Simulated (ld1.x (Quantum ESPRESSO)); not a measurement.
## radon (Rn): one change to a TM potential, before and after

| Quantity | Value |
| --- | --- |
| Element | Rn (Z = 86) |
| Generator | ld1.x (Quantum ESPRESSO) 7.5 |
| Type | norm-conserving Troullier–Martins (Kleinman–Bylander form) |
| Functional | LDA (PZ) |
| Relativity | scalar-relativistic |
| Frozen core | [Xe] 4f14 5d10 |
| Valence charge | 8 |
| Reference configuration | 6s2 6p5 (charge +1) |
| Partial waves | 6s (bound): rc 1.55 bohr; 6p (bound): rc 1.50 bohr; 6d channel at -0.15 Ry: rc 1.40 bohr |
| Local potential | all-electron potential smoothed inside 1.30 bohr (lloc = -1) |
| Core correction | Bessel-smoothed model core inside 0.75 bohr |

Change: local potential all-electron potential smoothed inside 1.60 bohr (lloc = -1).

Cutoffs: the cutoffs (Ry, on a coarse ladder) from which the occupation-weighted sum of valence levels, in a spherical-Bessel basis at the reference potential, stays within 10 and 1 mRy of its value at 400 Ry; they do not see the model core or the augmentation charge, which bear on the density cutoff. Errors are all-electron minus pseudo energies relative to the spin-unpolarised reference configuration.

Question: Predict the effect on cutoff, ghosts and configuration errors.

Answer: The potential gets neither clearly harder nor softer (140 Ry and 200 Ry → 140 Ry and 200 Ry); both files keep a bound ghost (d, p, s); the number of tests that count goes from 8 to 5; of the 5 tests that both files solve, the error grows in 4 and shrinks in 1 by more than 15 % and 0.3 meV (median size 10.8 → 14.7 meV).

```csv
quantity,base,changed
"cutoff, loose",140 Ry,140 Ry
"cutoff, tight",200 Ry,200 Ry
loose cutoff by channel (10 mRy a level),"s 35 Ry, p 100 Ry","s 35 Ry, p 90 Ry"
bound ghosts,"s, d, p","s, d, p"
"tests counted (converged, no solver errors)",8 of 8,5 of 8
"error for 6s2 6p6, meV [ΔE -11.95 eV]",-11,+44
"error for 6s2 6p5.5, meV [ΔE -7.01 eV]",-1.5,+15
"error for 6s2 6p2, meV [ΔE 90.56 eV]",-368,+810
"error for 6s1 6p6, meV [ΔE 15.09 eV]",-26,-8.3
"error for 6s2 6p5 (spin-polarised), meV [ΔE -0.13 eV]",-1.2,+10
```

Changed file: Tests not counted: 6s2 6p4 (solver errors, printed error -192 eV); 6s2 6p3 (solver errors, printed error -148 eV); 6s2 6p4 (spin-polarised) (solver errors, printed error -192 eV). A true bound ghost makes a file unfit for plane-wave use even where its test errors are small: the radial tests pick states by their node count and pass the ghost by. Where a test does run into it, the solver fails or the error is huge.

Run times: of two timed runs behind this, the shorter took 1.9 s of wall time and the longer 2.2 s, on one thread (processor not recorded).
